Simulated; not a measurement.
Results of a calculation; reference values are marked as such.
Initial-state core-level shifts of neutral rutherfordium when its valence configuration changes from [Rn] 5f14 6d2 7s2. Code: a radial shooting solver on a logarithmic mesh with Libxc functionals. Model: non-relativistic Kohn-Sham, BLYP, spin-unpolarised, spherical densities, point nucleus; relativity is left out, which matters for an element this heavy. Shifts are changes of the shell-averaged eigenvalues in eV (positive: less bound); the change of the density at the nucleus, which sets a Mossbauer isomer shift, is in e/bohr^3, on a base of 8.153e+05.

valence                    1s       4p       5p      6s  density at nucleus
5f13.5 6d2 7s2 7p0.5   -5.498   -5.795   -5.447  -3.348              +12.53
5f12.5 6d3 7s2 7p0.5  -12.994  -13.883  -12.733  -6.405              +30.51
5f14 6d3 7s1           +2.150   +2.172   +2.181  +2.110              -15.06
5f12 6d4 7s2          -14.819  -16.005  -14.407  -5.988              +35.50
5f13 6d3 7s2           -7.338   -7.921   -7.189  -3.078              +17.60
5f14 6d2.5 7s1.5       +1.132   +1.143   +1.147  +1.106               -8.05
5f12 6d5 7s1          -12.225  -13.392  -11.795  -3.503              +18.10
5f13.5 6d2.5 7s2       -3.653   -3.942   -3.593  -1.564               +8.77
5f14 6d1 7s2 7p1       -3.645   -3.662   -3.666  -3.522               +7.49

Run times: 10 timed runs behind this took 0.14 to 0.15 s of wall time each (median 0.15 s), on one thread (processor not recorded).
